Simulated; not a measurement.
Reactions of CH5AlF2Si, SMILES `[F][AlH][CH](F)[SiH3]`.

Gas-phase electronic energies from the program, PBE0-D4/def2-TZVP geometries. CCSD(T)/CBS adds triple-zeta CCSD(T) − MP2 to the extrapolated MP2 energy (def2 sets, frozen cores). This one scheme is used for every species. DFT in def2-TZVPP. For Br outer-core shells are correlated without core-valence functions, which leaves a few kJ/mol of doubt a bond. Scalar relativity is left out up to krypton. One conformer a species, not always the lowest.

```csv
reaction,ωB97X-V (kcal/mol),CCSD(T)/CBS(def2) (kcal/mol)
`[F][AlH][CH](F)[SiH3]` → `FC[SiH](F)[AlH2]`,14.4,15.4
`[F][AlH][CH](F)[SiH3]` + H₂S → `[F][AlH][SH]` + `FC[SiH3]`,-29.4,-30.0
`[F][AlH][CH](F)[SiH3]` + `OBF` → `O[B](F)[AlH][F]` + `FC[SiH3]`,5.5,6.2
`[F][AlH][CH](F)[SiH3]` → `C[SiH2][Al]([F])[F]`,-73.9,-77.3
`[F][AlH][CH](F)[SiH3]` + SiH₄ → `F[CH]([SiH3])[AlH][SiH3]` + H–F,44.9,44.0
`[F][AlH][CH](F)[SiH3]` + `C#CO` → `C#CO[SiH3]` + `F[CH2][AlH][F]`,-21.8,-22.4
`[F][AlH][CH](F)[SiH3]` + H₂ → `F[CH2][AlH][F]` + SiH₄,-6.4,-5.7
`[F][AlH][CH](F)[SiH3]` + H₂S → `F[CH]([SiH3])[AlH][SH]` + H–F,16.6,15.2
`[F][AlH][CH](F)[SiH3]` + acetic acid → `O=C(O)C[SiH3]` + `F[CH2][AlH][F]`,1.0,0.8
`[F][AlH][CH](F)[SiH3]` + HBr → `FC([SiH3])Br` + `[F][AlH2]`,9.7,9.7
```

Largest T1 diagnostic: 0.015, for `CC(=O)O`.

Wall-clock times of runs on species here (2 to 13 atoms): PBE0-D4/def2-TZVPP single point (21 runs), 0.05 to 3.6 s each; PBE0-D4/def2-TZVP vibrational analysis (15 runs), 0.15 to 81 s each. They ran on 2 to 4 threads of various AMD EPYC, Arm Neoverse and Intel Xeon processors (where recorded). Some hosts were shared, so the times are rough. The program was a development build.
